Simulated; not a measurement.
The structure below was handed to an optimiser as a first guess. C2H7Si (intended: SMILES [CH2][SiH2]C), all coordinates scaled by 0.88.

```xyz
10

C      1.4439     0.4249     0.0154
Si     0.1911    -0.5656    -0.2769
C     -1.2210     0.1756     0.2336
H      2.3196     0.1059     0.1725
H      1.3597     1.3665     0.0404
H      0.0842    -0.8146    -1.5456
H      0.3621    -1.6890     0.3413
H     -1.3592     0.0493     1.1721
H     -1.9855    -0.1724    -0.2247
H     -1.1949     1.1194     0.0720
```
Charge 0, spin multiplicity 2.

Where does a relaxation with B3LYP (VWN5)/def2-TZVP, unrestricted take it?

After 10 energy evaluations the energy has fallen by 100.6 kcal/mol and the intended bonds are there. The end point (C1): minimum.

Final geometry:
```xyz
10

C      1.6635     0.4533     0.0837
Si     0.1961    -0.5873    -0.3346
C     -1.4041     0.1973     0.2604
H      2.6565     0.0398     0.2256
H      1.6147     1.5346     0.1657
H      0.1165    -0.7811    -1.8112
H      0.3702    -1.9359     0.2663
H     -1.4070     0.3128     1.3462
H     -2.2626    -0.4186    -0.0168
H     -1.5439     1.1851    -0.1851
```

At the end point <S²> = 0.75. Bonds are judged by distance (1.2 times the sum of covalent radii, 1.32 for bridging hydrogen, 1.5 where pieces are held stiffly; atoms across a flat four-ring of two O, N, S or halogen bridges, and doubly bridged s-block atoms, are not joined).
